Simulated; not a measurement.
Correlation energies from several functionals, in hartree. Species: Pd [Kr] 4d10; Tm57+ [Ne] 3s2; Fr [Rn] 7s1; Tl2+ [Xe] 4f14 5d10 6s1. Calculated with a radial shooting solver on a logarithmic mesh with Libxc functionals: non-relativistic Kohn-Sham, r2SCAN, spin-polarised, spherical densities, point nucleus; meta-GGA in the generalised Kohn-Sham scheme. Every spin shell is full or empty, so the densities are truly spherical. Functionals are evaluated on that one density, not self-consistently.

functional       Pd     Tm57+       Fr     Tl2+
PW92        -4.3437   -1.6112  -9.0772  -8.3468
VWN5        -4.3628   -1.6158  -9.1130  -8.3810
Wigner      -2.4569  -0.66913  -4.6658  -4.2784
Chachiyo    -4.2843   -1.6032  -8.9806  -8.2566
PBEsol      -2.7378  -0.61864  -6.0043  -5.4992
LYP         -2.3166  -0.61561  -4.7025  -4.3361
OP (B88)    -2.2486  -0.61014  -4.6123  -4.2585
revTPSS     -2.4504  -0.52162  -5.4116  -4.9537
SCAN        -2.4187  -0.53418  -5.3937  -4.9371
Tao-Mo      -2.3328  -0.47322  -5.2502  -4.8098

Time and hardware: 4 timed runs behind this needed 0.15 to 0.46 s of wall time each, on one thread (processor not recorded).
